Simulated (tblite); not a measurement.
`c1c(N)c[c]cc1N` [radical] (doublet state). Computed geometry: GFN2-xTB, gas phase. This method treats the open shell by occupation alone, without spin polarisation.

```
atom  x, y, z in Å
N1     2.4629   -0.5942   -0.0009
C2     1.2167    0.0101    0.0219
C3     1.1082    1.4096   -0.0288
C4    -0.1464    1.9314   -0.0895
C5    -1.3084    1.2248   -0.0933
C6    -1.2055   -0.1738   -0.0154
N7    -2.3473   -0.9535    0.0678
C8     0.0563   -0.7567    0.0345
H9     3.2347   -0.0091    0.2777
H10    2.5019   -1.5270    0.3799
H11    1.9967    2.0224   -0.0193
H12   -2.2784    1.6946   -0.1526
H13   -2.2394   -1.9142   -0.2185
H14   -3.1932   -0.5219   -0.2696
H15    0.1367   -1.8343    0.0844
```

Question: Which two atoms are farthest apart?

Answer: H9···H14, 6.47 Å; the next longest distance is 5.82 Å.

Question: Work out the bond lengths N1–H10, C2–C3, C2–C8, C4–C5, C5–C6, N7–H13, N7–H14 in Å.

Answer: For N1–H10 the difference vector is (0.0390, -0.9328, 0.3808) Å, of length 1.0083 Å. N1–H10 1.008; C2–C3 1.405; C2–C8 1.391; C4–C5 1.360; C5–C6 1.405; N7–H13 1.008; N7–H14 1.008 Å.

Question: How far are the heavy atoms from their best plane (unweighted least squares)?

Answer: 0.025 Å rms; N1 0.03, C2 0.02, C3 0.04, C4 0.00, C5 0.04, C6 0.02, N7 0.03, C8 0.00 Å (magnitudes).

Question: What is the repulsion energy of the bare nuclei, Σ ZA·ZB/RAB?

Answer: 337.36 Eh over 105 pairs, with full nuclear charges and distances in bohr; the largest single term is 16.05 Eh (C6 with N7, or a pair equal to it).

Question: Where is the centre of mass (commonest isotopes), and what is the radius of gyration?

Answer: Mass 107.061 u; centre at (-0.015, 0.186, -0.010) Å; Rg = √(Σ m r²/M) = 1.932 Å. As Ia + Ib + Ic = 2 Σ m r², the three principal moments sum to 799.0 u·Å².

Question: How far apart are these pairs, which share no bond: C2···C4, C3···H9, C4···H12, H12···H14?

Answer: C2···C4 2.358 Å (2 bonds apart); C3···H9 2.575 Å (3 bonds apart); C4···H12 2.146 Å (2 bonds apart); H12···H14 2.401 Å (4 bonds apart).

Question: Write the matrix of distances between heavy atoms (Å, lower triangle).

Answer: 
```
N1    0.000
C2    1.385  0.000
C3    2.419  1.405  0.000
C4    3.632  2.358  1.360  0.000
C5    4.188  2.804  2.425  1.360  0.000
C6    3.692  2.429  2.804  2.358  1.405  0.000
N7    4.824  3.692  4.187  3.632  2.419  1.385  0.000
C8    2.412  1.391  2.409  2.699  2.409  1.391  2.412  0.000
```

The point group is C2 within 0.08 Å; differences among equivalent distances and angles are scatter left by the optimiser. Its GFN2-xTB frequencies are all real (lowest 192 cm⁻¹). 2 starts were optimised and ended at 0.00 and 0.19 kcal/mol (GFN2-xTB); the lowest of these is shown.

Wall-clock times with 15 atoms in the input: GFN2-xTB geometry optimisation, 0.32 s; GFN2-xTB harmonic vibrations run, 0.4 s. They ran on one thread of Arm Neoverse V1. The times give a sense of scale, and aren't a controlled comparison. The hosts were shared with other jobs, which can slow a run.
